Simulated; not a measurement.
Values are calculated unless marked as measured or tabulated.
Ionisation ladder of thorium, from Th22+ to Th43+. Each ion is in the ground configuration listed by NIST, and IE = E(next ion) - E(this ion). Level of theory: Dirac Kohn-Sham, BLYP, spin-unpolarised, spherical densities, finite nucleus; open shells fill j = l - 1/2 first; Fermi nuclear charge, rms radius 5.7848 fm (a radial shooting solver on a logarithmic mesh with Libxc functionals).

| species | configuration | IE, Delta-SCF (eV) | -e(HOMO) (eV) | HOMO | <r> HOMO (bohr) | IE, NIST (eV) | kind | error (eV) |
|---|---|---|---|---|---|---|---|---|
| Th22+ | [Xe] 4f14 | 633.12 | 617.79 | 5p3/2 | 0.741 | 650 | theory | -16.9 |
| Th23+ | [Kr] 4d10 4f14 5s2 5p5 | 663.97 | 648.50 | 5p3/2 | 0.735 | 680 | theory | -16.0 |
| Th24+ | [Kr] 4d10 4f14 5s2 5p4 | 695.09 | 679.49 | 5p3/2 | 0.729 | 720 | theory | -24.9 |
| Th25+ | [Kr] 4d10 4f14 5s2 5p3 | 726.46 | 710.73 | 5p3/2 | 0.723 | 750 | theory | -23.5 |
| Th26+ | [Kr] 4d10 4f14 5s2 5p2 | 820.32 | 803.21 | 5p1/2 | 0.665 | 830 | theory | -9.7 |
| Th27+ | [Kr] 4d10 4f14 5s2 5p1 | 854.72 | 837.48 | 5p1/2 | 0.660 | 870 | theory | -15.3 |
| Th28+ | [Kr] 4d10 4f14 5s2 | 952.42 | 934.67 | 5s1/2 | 0.640 | 970 | theory | -17.6 |
| Th29+ | [Kr] 4d10 4f14 5s1 | 988.12 | 970.20 | 5s1/2 | 0.636 | 1010 | theory | -21.9 |
| Th30+ | [Kr] 4d10 4f14 | 1152.5 | 1122.5 | 4f7/2 | 0.355 | 1090 | theory | +62.5 |
| Th31+ | [Kr] 4d10 4f13 | 1213.2 | 1182.6 | 4f7/2 | 0.351 | 1160 | theory | +53.2 |
| Th32+ | [Kr] 4d10 4f12 | 1274.9 | 1243.9 | 4f7/2 | 0.347 | 1240 | theory | +34.9 |
| Th33+ | [Kr] 4d10 4f11 | 1337.8 | 1306.2 | 4f7/2 | 0.343 | 1310 | theory | +27.8 |
| Th34+ | [Kr] 4d10 4f10 | 1401.8 | 1369.6 | 4f7/2 | 0.339 | 1380 | theory | +21.8 |
| Th35+ | [Kr] 4d10 4f9 | 1466.8 | 1434.1 | 4f7/2 | 0.336 | 1460 | theory | +6.8 |
| Th36+ | [Kr] 4d10 4f8 | 1532.9 | 1499.7 | 4f7/2 | 0.332 | 1530 | theory | +2.9 |
| Th37+ | [Kr] 4d10 4f7 | 1600.1 | 1566.4 | 4f7/2 | 0.329 | 1600 | theory | +0.1 |
| Th38+ | [Kr] 4d10 4f6 | 1681.4 | 1646.8 | 4f5/2 | 0.322 | 1680 | theory | +1.4 |
| Th39+ | [Kr] 4d10 4f5 | 1751.3 | 1716.2 | 4f5/2 | 0.318 | 1760 | theory | -8.7 |
| Th40+ | [Kr] 4d10 4f4 | 1822.3 | 1786.6 | 4f5/2 | 0.315 | 1830 | theory | -7.7 |
| Th41+ | [Kr] 4d10 4f3 | 1894.2 | 1858.1 | 4f5/2 | 0.312 | 1910 | theory | -15.8 |
| Th42+ | [Kr] 4d10 4f2 | 1967.2 | 1930.6 | 4f5/2 | 0.309 | 1980 | theory | -12.8 |
| Th43+ | [Kr] 4d10 4f1 | 2041.2 | 2004.1 | 4f5/2 | 0.306 | 2060 | theory | -18.8 |

Reference values: NIST Atomic Spectra Database (exp. = measured, semi-emp. = semi-empirical, theory = theoretical value adopted there). The ionisation energy per charge of the ion left behind rises most, in proportion, at Th30+ ([Kr] 4d10 4f14), from 32.937 to 37.177 eV. Spin polarisation and multiplet splitting are left out, so open shells lie too high by an amount that depends on their filling.

Beside tabulated values, note that spin-unpolarised runs miss the spin-polarisation part of the exchange energy of open shells.

Timing: 23 timed runs behind this needed 0.1 to 0.15 s of wall time each (median 0.12 s), on one thread (processor not recorded).
